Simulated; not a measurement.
Reactions of `[F][GaH][CH2][GaH2]`.

Computed with an electronic-structure code on PBE0-D4/def2-TZVP structures; ΔE is electronic, products minus reactants. CCSD(T)/CBS adds triple-zeta CCSD(T) − MP2 to the extrapolated MP2 energy (def2 sets, frozen cores). This one scheme is used for every species. Functionals use def2-TZVPP. B3LYP here is the variant with VWN-RPA as its local correlation; programs differ in this. For Ga outer-core shells are correlated without core-valence functions, which leaves a few kJ/mol of doubt a bond. Scalar relativity is left out up to krypton. One conformer a species, not always the lowest. Close contacts that the SMILES don't draw, and that count in the energies: Ga···F 2.19 Å in `[F][GaH][CH2][GaH2]`; Ga···O 2.19 Å in `COB[O][GaH2]`; Ga···S 2.62 Å in `S[CH2][GaH2]`.

| reaction | CCSD(T)/CBS(def2) (kJ/mol) |
| --- | --- |
| `[F][GaH][CH2][GaH2]` + `[CH3][AlH][OH]` → `[CH3][AlH][O][GaH2]` + `[CH3][GaH][F]` | -51 |
| `[F][GaH][CH2][GaH2]` + H₂ → `[CH3][GaH][F]` + `[GaH3]` | ? |
| `[F][GaH][CH2][GaH2]` + `N[SiH2]C=O` → `O=[CH][GaH][F]` + `N[SiH2][CH2][GaH2]` | 36 |
| `[F][GaH][CH2][GaH2]` + `COBO` → `COB[O][GaH2]` + `[CH3][GaH][F]` | ? |
| `[F][GaH][CH2][GaH2]` + `COC=N` → `CO/C=[N]/[GaH2]` + `[CH3][GaH][F]` | -10 |
| `[F][GaH][CH2][GaH2]` + `[SiH3]S` → `[F][GaH][SiH3]` + `S[CH2][GaH2]` | 116 |

**Question.** Fill in the missing values. (An estimate is asked.)

**Answer.** The calculation gave: `[F][GaH][CH2][GaH2]` + H₂ → `[CH3][GaH][F]` + `[GaH3]`: +15.6 kJ/mol; `[F][GaH][CH2][GaH2]` + `COBO` → `COB[O][GaH2]` + `[CH3][GaH][F]`: -58.1 kJ/mol.

Largest T1 diagnostic: 0.016, for `O=[CH][GaH][F]`.

Wall-clock times of runs on species here (2 to 12 atoms): PBE0-D4/def2-TZVPP single point (16 runs), 0.05 to 3.9 s each; PBE0-D4/def2-TZVP relaxation (16 runs), 0.15 s to 2.8 min each; CCSD(T)/def2-TZVPP single point (16 runs), 0.1 s to 4.8 min each; PBE0-D4/def2-TZVP vibrational analysis (16 runs), 0.15 s to 3.4 min each. They ran on 2 to 4 threads of various AMD EPYC, Arm Neoverse and Intel Xeon processors (where recorded). Some hosts were shared with other jobs. The program was a development build.
